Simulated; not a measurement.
Reactions of CH5Sb, SMILES `[CH3][SbH2]`.

Isolated molecules relaxed with PBE0-D4/def2-TZVP; ΔE leaves out vibrations. CCSD(T)/CBS is the MP2 limit (def2-TZVPP, def2-QZVPP) plus CCSD(T) − MP2 in def2-TZVPP, frozen cores. This one scheme is used for every species, atoms too. Open shells (•) are unrestricted, without spin–orbit coupling. Spin–orbit coupling would lower the free atoms: a little for C, F. Elements past krypton have def2 core potentials. For Sb outer-core shells are correlated without core-valence functions, so the limit isn't a true one: a few kJ/mol of doubt a bond, and 10 to 20 or more in all where bonds break to atoms. Each species was taken in one conformer, which may not be the lowest.

(1) Order these by ΔE at CCSD(T)/CBS, lowest first. (An estimate is asked.)
A. `[CH3][SbH2]` + F• → `[CH3][SbH]`• + H–F
B. `[CH3][SbH2]` + HCl → `[Cl][SbH2]` + CH₄
C. `[CH3][SbH2]` → `[CH3]`• + `[SbH2]`•
D. `[CH3][SbH2]` → C• + 5 H• + Sb•
E. `[CH3][SbH2]` + `NB1CO1` → `[CH3][SbH][NH2]` + `B1CO1`
F. `[CH3][SbH2]` + `C[SiH](O)[SiH2]O` → `[CH3][SbH][OH]` + `C[SiH2][SiH2]O`

Largest T1 diagnostic: 0.016, for `B1CO1`.

Answers

(1) A (-70.5 kcal/mol), B (-21.2 kcal/mol), F (+19.0 kcal/mol), E (+26.4 kcal/mol), C (+63.4 kcal/mol), D (+497.6 kcal/mol).

Wall-clock times of runs on species here (2 to 13 atoms): PBE0-D4/def2-TZVPP single point (14 runs), 0.15 to 4.1 s each; PBE0-D4/def2-TZVP vibrational analysis (13 runs), 1.2 s to 2.2 min each. They ran on 2 to 4 threads of Arm Neoverse V1 or Arm Neoverse V2 (where recorded). Some hosts were shared, and the program was a development build.
